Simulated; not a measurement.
Values are calculated unless marked as measured or tabulated.
Correlation energies from several functionals, in hartree. Species: No+ [Rn] 5f14 7s1; Be [He] 2s2; Eu [Xe] 4f7 6s2; Ge4+ [Ar] 3d10; Ag+ [Kr] 4d10. Code: a radial shooting solver on a logarithmic mesh with Libxc functionals. Model: non-relativistic Kohn-Sham, exchange-only LDA, spin-polarised, spherical densities, point nucleus. Every spin shell is full or empty, so the densities are truly spherical. Functionals are evaluated on that one density, not self-consistently.

| functional | No+ | Be | Eu | Ge4+ | Ag+ |
|---|---|---|---|---|---|
| PW92 | -10.933 | -0.22266 | -6.1702 | -2.6702 | -4.4080 |
| VWN5 | -10.976 | -0.22339 | -6.1964 | -2.6830 | -4.4275 |
| Wigner | -5.4693 | -0.18283 | -3.2892 | -1.5129 | -2.4681 |
| PBEsol | -7.3320 | -0.10341 | -3.9669 | -1.6066 | -2.7760 |
| LYP | -5.6231 | -0.094532 | -3.2441 | -1.4038 | -2.3435 |
| P86 | -7.3702 | -0.092437 | -3.9819 | -1.5943 | -2.7745 |
| PW91 | -7.0456 | -0.093053 | -3.7918 | -1.5309 | -2.6496 |
| TPSS | -6.5835 | -0.085952 | -3.5206 | -1.4096 | -2.4543 |
| revTPSS | -6.6293 | -0.091601 | -3.5596 | -1.4280 | -2.4837 |
| SCAN | -6.6605 | -0.082807 | -3.5675 | -1.4005 | -2.4490 |
| B95 | -8.2454 | -0.091494 | -4.3403 | -1.7052 | -2.9776 |
| Tao-Mo | -6.4713 | -0.063454 | -3.4217 | -1.3443 | -2.3676 |

Timing: 5 timed runs behind this took 0.08 to 0.37 s of wall time each (median 0.22 s), on one thread (processor not recorded).
